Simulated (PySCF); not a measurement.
## Computed vibrations of [Ac(H2O)2]3+

[Ac(H2O)2]3+ (singlet). PySCF 2.14.0, RKS PBE, Ac Stuttgart RSC 1997 with ECP60, O def2-SVP, H def2-SVP; non-relativistic Hamiltonian with scalar-relativistic core potentials where named; density fitting; no spin-orbit coupling. Central differences of gradients.

```xyz
7

Ac    0.0000    0.0000    0.0000
O     0.0000    0.0000    2.4702
H     0.5486    0.5486    3.1005
H    -0.5486   -0.5486    3.1005
O     0.0000    0.0000   -2.4702
H     0.5486   -0.5486   -3.1005
H    -0.5486    0.5486   -3.1005
```

Run from Python with OMP_NUM_THREADS=4. Where DIIS fails, smearing, a level shift and second-order steps follow.
It took 42 s on 4 threads of Arm Neoverse V2, with other jobs on the host.

Q: What are the harmonic wavenumbers and infrared intensities?

A: Modes are labelled in D2d; negative numbers are unstable modes, those under 60 cm⁻¹ near the noise; a finer grid moves soft modes by up to 10 cm⁻¹.
```csv
cm⁻¹,km/mol,symmetry
-43,–,e
-43,–,e
110,0.0,b1
360,48.9,b2
360,0.0,a1
604,55.3,e
604,55.3,e
671,371.6,e
671,371.6,e
1631,267.5,b2
1632,0.0,a1
3424,1121.8,b2
3435,0.0,a1
3457,384.0,e
3457,384.0,e
```

Q: Is this a minimum?

A: Probably not: 2 unstable, though so soft as to be near the noise; the lowest moves the atoms so:
```
Ac  -0.06 -0.01  0.00
O    0.33  0.04  0.00
H    0.43  0.05 -0.08
H    0.43  0.05  0.08
O    0.33  0.05  0.00
H    0.43  0.07  0.06
H    0.43  0.07 -0.06
```
